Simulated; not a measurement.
All-electron atom: the thorium ion Th3+ in [Rn] 7d1 (not the ground configuration).

Calculated with a radial shooting solver on a logarithmic mesh with Libxc functionals: scalar-relativistic Kohn-Sham, LDA (Slater exchange, Perdew-Wang correlation), spin-polarised, spherical densities, point nucleus; open shells are filled with parallel spins first (spin-orbit coupling, left out, can overturn this in heavy ions).

Energy parts (eV):
part                       energy
total                  -719261.01
kinetic                 839168.38
electron-nucleus      -1812722.45
Hartree                 266247.75
exchange-correlation    -11954.69

Orbitals (lengths in bohr, moments of r in powers of bohr; <r^-3> diverges for s and p1/2):
| orbital | occ. | eigenvalue (eV) | <r^4> | <r> | <r^-3> | <1/r> |
|---|---|---|---|---|---|---|
| 1s up | 1 | -110009.2 | 2.197e-07 | 0.01409 | - | 118.2 |
| 1s down | 1 | -110009.2 | 2.197e-07 | 0.01409 | - | 118.2 |
| 2s up | 1 | -20423.26 | 0.00003043 | 0.05921 | - | 27.83 |
| 2s down | 1 | -20423.26 | 0.00003043 | 0.05921 | - | 27.83 |
| 2p up | 3 | -17093.89 | 0.00002717 | 0.05488 | 43280 | 23.48 |
| 2p down | 3 | -17093.89 | 0.00002717 | 0.05488 | 43280 | 23.48 |
| 3s up | 1 | -5139.163 | 0.001077 | 0.1528 | - | 10.27 |
| 3s down | 1 | -5139.160 | 0.001077 | 0.1528 | - | 10.27 |
| 3p up | 3 | -4210.193 | 0.001266 | 0.1566 | 10410 | 9.041 |
| 3p down | 3 | -4210.189 | 0.001266 | 0.1566 | 10410 | 9.041 |
| 3d up | 5 | -3377.978 | 0.0009749 | 0.1422 | 1179 | 8.412 |
| 3d down | 5 | -3377.973 | 0.0009749 | 0.1422 | 1179 | 8.412 |
| 4s up | 1 | -1311.966 | 0.02210 | 0.3318 | - | 4.474 |
| 4s down | 1 | -1311.961 | 0.02210 | 0.3318 | - | 4.474 |
| 4p up | 3 | -1008.325 | 0.03048 | 0.3567 | 2704 | 3.952 |
| 4p down | 3 | -1008.319 | 0.03048 | 0.3567 | 2704 | 3.952 |
| 4d up | 5 | -694.0774 | 0.03870 | 0.3709 | 277.7 | 3.569 |
| 4d down | 5 | -694.0711 | 0.03870 | 0.3709 | 277.7 | 3.569 |
| 4f up | 7 | -357.3878 | 0.04684 | 0.3702 | 61.19 | 3.221 |
| 4f down | 7 | -357.3812 | 0.04684 | 0.3702 | 61.19 | 3.221 |
| 5s up | 1 | -310.8991 | 0.4131 | 0.6966 | - | 2.001 |
| 5s down | 1 | -310.8831 | 0.4131 | 0.6966 | - | 2.001 |
| 5p up | 3 | -218.0375 | 0.6826 | 0.7844 | 623.6 | 1.728 |
| 5p down | 3 | -218.0216 | 0.6825 | 0.7844 | 623.6 | 1.728 |
| 5d up | 5 | -118.3768 | 1.447 | 0.9280 | 51.34 | 1.423 |
| 5d down | 5 | -118.3587 | 1.446 | 0.9279 | 51.34 | 1.423 |
| 6s up | 1 | -73.0197 | 9.218 | 1.516 | - | 0.8680 |
| 6s down | 1 | -72.9627 | 9.207 | 1.515 | - | 0.8684 |
| 6p up | 3 | -49.6248 | 19.34 | 1.814 | 112.3 | 0.7119 |
| 6p down | 3 | -49.5495 | 19.27 | 1.813 | 112.4 | 0.7123 |
| 7d up | 1 | -12.5115 | 1309 | 5.306 | 1.677 | 0.2414 |
| 7d down | 0 | -11.8327 | 1386 | 5.363 | 1.633 | 0.2386 |

The highest occupied level is 7d up at -12.511 eV. Spin moment in Bohr magnetons: 1. Summed over all electrons, <r^2> = 78.77 bohr^2, which gives a Langevin (diamagnetic) susceptibility term of -62.4 x 10^-6 cm^3/mol. The density falls to 0.001 e/bohr^3 at r = 3.79 bohr.

Time and hardware: the run behind this took 0.42 s of wall time on one thread (processor not recorded).
